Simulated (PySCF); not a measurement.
Match the calculated data to a structure.

All candidates are C4H5Cl2FSi.

| technique | computed result |
| --- | --- |
| UV, strongest line | among the 8 lowest singlet transitions: S6 at 6.42 eV (193 nm, f = 0.173) [TDDFT B3LYP/def2-SVPD] |
| 1H NMR | chemical shifts (computed TMS as zero) by class: 4.53 (2 H), 0.42 (3 H) ppm [GIAO PBE0/pcSseg-1] |
| Dipole | 2.98 D [B3LYP/def2-SVPD] |
| 13C NMR | chemical shifts (computed TMS as zero) by class: 119.7 (1 C), 104.8 (1 C), 104.6 (1 C), -5.6 (1 C) ppm [GIAO PBE0/pcSseg-1] |
| UV, first state | lowest singlet excitation: 5.39 eV (230 nm, f = 0.001) [TDDFT B3LYP/def2-SVPD] |
| NMR, other nuclei | isotropic shieldings of nuclei other than C and H, by class: 218 (1 F), 415 (1 Si), 436 (2 Cl) ppm [GIAO PBE0/pcSseg-1] |
| Rotational structure | rotational constants A, B, C: 1.993, 0.510, 0.460 GHz [GFN2-xTB] |

The electronic properties come from PySCF, for the isolated species, density fitting. Levels stand in brackets. Geometry: GFN2-xTB; no solvent, vibrations or thermal averaging. NMR values are class means; diastereotopic atoms form classes of their own.

Question: Which candidate is it?
A. `FCC=C=C[SiH](Cl)Cl`
B. `F[Si@H](Cl)C1=C(Cl)CC1`
C. `C[SiH2]C#CC(F)(Cl)Cl`
D. `CC#CC(Cl)(Cl)[SiH2]F`
E. `CC#C[SiH2]C(F)(Cl)Cl`

Answer: C. It is `C[SiH2]C#CC(F)(Cl)Cl`. Numbering: `[CH3:1][SiH2:2][C:3]#[C:4][C:5]([F:6])([Cl:7])[Cl:8]`. Its formula, C4H5Cl2FSi, gives 2 degrees of unsaturation: 0 rings and 2 π bonds in the structure found. 4 carbons fall into 4 classes; from least to most shielded: CCl2 carbon [C5] (119.7 ppm), alkyne carbon [C3] (104.8 ppm), alkyne carbon [C4] (104.6 ppm), Si-methyl carbon [C1] (-5.6 ppm). Hydrogen classes from least to most shielded: 2 H on an SiH2 silicon, Si2 (4.53 ppm), 3 H on an Si-methyl carbon, C1 (0.42 ppm). The other shieldings belong to: 218 ppm, alkyl fluorine [F6]; 415 ppm, SiH2 silicon [Si2]; 436 ppm, chlorine on a fluorinated carbon [Cl7/Cl8]. S1 is mainly HOMO→LUMO (weight 0.85); the largest Löwdin shares of the orbital it empties are 0.29 on each of 2 atoms of one kind (alkyne carbon), 0.15 on a chlorine on a fluorinated carbon and 0.14 on a chlorine on a fluorinated carbon, of the orbital it fills 0.23 on a chlorine on a fluorinated carbon, 0.19 on the CCl2 carbon, 0.17 on an alkyne carbon and 0.14 on an alkyne carbon. The optimised geometry has point group C1 and is an asymmetric top. NMR values of atoms bound to several Cl lack the spin–orbit term that these neighbours bring.

The others, at the same levels:
- `CC#C[SiH2]C(F)(Cl)Cl` fails: its computed 13C shifts are 138.0 (1 C), 118.2 (1 C), 77.5 (1 C), 6.0 (1 C) ppm, 1H shifts are 4.60 (2 H), 2.19 (3 H) ppm and lowest singlet excitation is 5.72 eV (217 nm, f = 0.001) (against 5.39 eV).
- `CC#CC(Cl)(Cl)[SiH2]F` fails: its computed 13C shifts are 104.8 (1 C), 82.0 (1 C), 75.0 (1 C), 5.6 (1 C) ppm, 1H shifts are 4.83 (2 H), 2.26 (3 H) ppm and rotational constant A is 1.166 GHz (against 1.993 GHz).
- `FCC=C=C[SiH](Cl)Cl` fails: its computed 13C shifts are 220.8 (1 C), 93.3 (1 C), 91.9 (1 C), 81.8 (1 C) ppm, 1H shifts are 5.94 (1 H), 5.45 (1 H), 5.25 (2 H), 5.18 (1 H) ppm and lowest singlet excitation is 5.06 eV (245 nm, f = 0.001) (against 5.39 eV).
- `F[Si@H](Cl)C1=C(Cl)CC1` fails: its computed 13C shifts are 161.4 (1 C), 149.7 (1 C), 41.5 (1 C), 29.3 (1 C) ppm, 1H shifts are 5.58 (1 H), 2.88 (1 H), 2.86 (1 H), 2.63 (1 H), 2.58 (1 H) ppm and rotational constant A is 1.657 GHz (against 1.993 GHz).

Each candidate is one conformer, not necessarily the lowest. The conformers computed, where there is a choice (atom-mapped SMILES and torsion angles):
- `[CH3:1][C:2]#[C:3][SiH2:4][C:5]([F:6])([Cl:7])[Cl:8]`: C3–Si4–C5–F6 180°
- `[CH3:1][C:2]#[C:3][C:4]([Cl:5])([Cl:6])[SiH2:7][F:8]`: C3–C4–Si7–F8 -56°
- `[F:1][CH2:2][CH:3]=[C:4]=[CH:5][SiH:6]([Cl:7])[Cl:8]`: F1–C2–C3–C4 2°, C4–C5–Si6–Cl7 -15°
- `[F:1][Si@H:2]([Cl:3])[C:4]1=[C:5]([Cl:6])[CH2:7][CH2:8]1`: F1–Si2–C4–C5 -173°

Run times: 10 timed runs behind this (inputs of 13 atoms) took 26 s to 2.9 min of wall time each (median 65 s), on one thread of various Arm Neoverse and Intel Xeon processors. Of these: PBE0/pcSseg-1 NMR shielding (5 runs), 26 s to 1.9 min each; TDDFT B3LYP/def2-SVPD (4 runs), 54 to 93 s each. Each time covers all that its run computed. The hosts were shared with other jobs.
